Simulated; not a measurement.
Reactions of C₃H₆BBr (`CBC=CBr`).

Isolated molecules relaxed with PBE0-D4/def2-TZVP; ΔE leaves out vibrations. CCSD(T)/CBS is the MP2 limit (def2-TZVPP, def2-QZVPP) plus CCSD(T) − MP2 in def2-TZVPP, frozen cores. This one scheme is used for every species, atoms too. Double bonds are as drawn, so ΔE can hold a change between cis and trans. DFT in def2-TZVPP. B3LYP here is the variant with VWN-RPA as its local correlation; programs differ in this. Open shells (•) are unrestricted, without spin–orbit coupling. Spin–orbit coupling would lower the free atoms: a little for B, C; clearly for Br. def2 core potentials past Kr. Bonds to Br, I are less sure, by a few kJ/mol each and by 10 to 20 or more in all where they break to atoms, as the def2 sets lack core-valence functions. Scalar relativity is left out up to krypton. One conformer a species, not always the lowest.

| reaction | MP2/CBS(def2) (kJ/mol) | B3LYP-D4 (kJ/mol) | ωB97X-V (kJ/mol) | B2PLYP (kJ/mol) | CCSD(T)/CBS(def2) (kJ/mol) |
| --- | --- | --- | --- | --- | --- |
| `CB/C=C/Br` + `CF` → `FC/C=C/Br` + `BC` | 63 | 62 | 55 | 60 | 60 |
| `CB/C=C/Br` + `CC(=O)O` → `CBOC(C)=O` + `C=CBr` | -78 | -81 | -83 | -83 | -82 |
| `CB/C=C/Br` + HCl → `CB/C=C/Cl` + HBr | 7 | 2 | 1 | 3 | 5 |
| `CB/C=C/Br` + `BS` → `BS/C=C/BC` + HBr | -22 | -20 | -18 | -17 | -20 |
| `CB/C=C/Br` + `N[SiH3]` → `CBN[SiH3]` + `C=CBr` | -102 | -104 | -105 | -103 | -104 |
| `CB/C=C/Br` + `O[SiH](O)F` → `CBO[SiH](O)F` + `C=CBr` | -102 | -109 | -110 | -109 | -107 |
| `CB/C=C/Br` + `[SiH3]N[SiH3]` → `CBN([SiH3])[SiH3]` + `C=CBr` | -86 | -85 | -86 | -83 | -88 |
| `CB/C=C/Br` + HI → `Br/C=C/I` + `BC` | 74 | 83 | 82 | 81 | 79 |
| `CB/C=C/Br` → B• + Br• + 3 C• + 6 H• | 4313 | 4259 | 4244 | 4216 | 4238 |
| `CB/C=C/Br` + `NBN` → `CBNBN` + `C=CBr` | -92 | -93 | -95 | -94 | -95 |

Largest T1 diagnostic: 0.015, for `BS`.

Wall times of runs on species here (2 to 15 atoms): PBE0-D4/def2-TZVPP single point (22 runs), 0.2 to 9.5 s each on 2 to 4 threads, plus one NVIDIA H100 GPU for one of the runs; PBE0-D4/def2-TZVP vibrational analysis (18 runs), 1.5 s to 3.5 min each on 2 to 4 threads, plus one NVIDIA H100 GPU for one of the runs. They ran on various AMD EPYC, Arm Neoverse and Intel Xeon processors (where recorded). Some hosts and some GPUs were shared with other jobs. The program was a development build.
